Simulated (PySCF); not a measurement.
Work out the structure from these simulated measurements.

Elements present: C, F and H. Monoisotopic mass: 100.0688 u.

- Triplet: lowest triplet excitation (Tamm–Dancoff): 4.38 eV [TDA PBE0/def2-SVPD]
- Rotational structure: rotational constants A, B, C: 4.618, 2.310, 1.645 GHz [GFN2-xTB]
- Polarisability: 68.3 au [PBE0/def2-SVPD]
- UV, first state: lowest singlet excitation: 6.45 eV (192 nm, f = 0.027) [TDDFT PBE0/def2-SVPD]
- 1H NMR: chemical shifts (computed TMS as zero) by class: 5.49 (1 H), 2.28 (2 H), 2.21 (2 H), 1.70 (2 H), 1.52 (2 H) ppm [GIAO PBE0/pcSseg-1]
- Dipole: 2.07 D [PBE0/def2-SVPD]
- 13C NMR: chemical shifts (computed TMS as zero) by class: 170.8 (1 C), 109.3 (1 C), 30.1 (1 C), 27.1 (1 C), 26.5 (1 C), 25.8 (1 C) ppm [GIAO PBE0/pcSseg-1]

The electronic properties come from PySCF, for the isolated species, density fitting. Levels stand in brackets. NMR shifts are as computed; neighbouring signals can stand in another order in a measured spectrum. The structure is a single GFN2-xTB conformer in the gas phase; no vibrational or solvent corrections. NMR classes are plain means over equivalent atoms (diastereotopic ones count apart unless rotation or inversion swaps them), as if these changed places fast.

Question: Which formula fits the mass and the elements?

Answer: C6H9F (calculated 100.0688). No other formula that holds each of these elements comes within 0.0003 u with a fitting electron parity and a possible valence count.

Question: Give a SMILES that accounts for the data.

Answer: Numbering: `[F:1][C:2]1=[CH:3][CH2:4][CH2:5][CH2:6][CH2:7]1`. Its formula, C6H9F, gives 2 degrees of unsaturation: 1 ring and 1 π bond in the structure found. 6 carbons fall into 6 classes; from least to most shielded: vinylic C–F carbon [C2] (170.8 ppm), alkene CH carbon [C3] (109.3 ppm), allylic carbon [C7] (30.1 ppm), allylic carbon [C4] (27.1 ppm), ring CH2 carbon [C6] (26.5 ppm), ring CH2 carbon [C5] (25.8 ppm). Hydrogen classes from least to most shielded: 1 H on an alkene CH carbon, C3 (5.49 ppm), 2 H on an allylic carbon, C7 (2.28 ppm), 2 H on an allylic carbon, C4 (2.21 ppm), 2 H on a ring CH2 carbon, C6 (1.70 ppm), 2 H on a ring CH2 carbon, C5 (1.52 ppm). The optimised geometry has point group C1 and is an asymmetric top. Structure: `FC1=CCCCC1`. Computed isomers that give other values at the same levels: `FC[C@@H]1C=CCC1` (13C chemical shifts (computed TMS as zero) by class: 140.7 (1 C), 138.5 (1 C), 91.1 (1 C), 52.0 (1 C), 36.4 (1 C), 25.2 (1 C) ppm); `C[C@@H]1C=C(F)CC1` (13C chemical shifts (computed TMS as zero) by class: 172.3 (1 C), 114.8 (1 C), 39.4 (1 C), 34.3 (1 C), 31.8 (1 C), 25.1 (1 C) ppm); `C=C/C(C)=C\CF` (13C chemical shifts (computed TMS as zero) by class: 140.1 (1 C), 139.1 (1 C), 138.4 (1 C), 121.2 (1 C), 85.0 (1 C), 21.5 (1 C) ppm). The assignments are read from this structure; whether some other isomer fits the data as well wasn't checked.

Wall times with 16 atoms in the input: PBE0/pcSseg-1 NMR shielding (4 runs), 14 to 28 s each; TDDFT PBE0/def2-SVPD, 30 s. They ran on one thread of Arm Neoverse V1 or Arm Neoverse V2 (where recorded). Each time covers all that its run computed. Some hosts were shared with other jobs, which can slow a run.
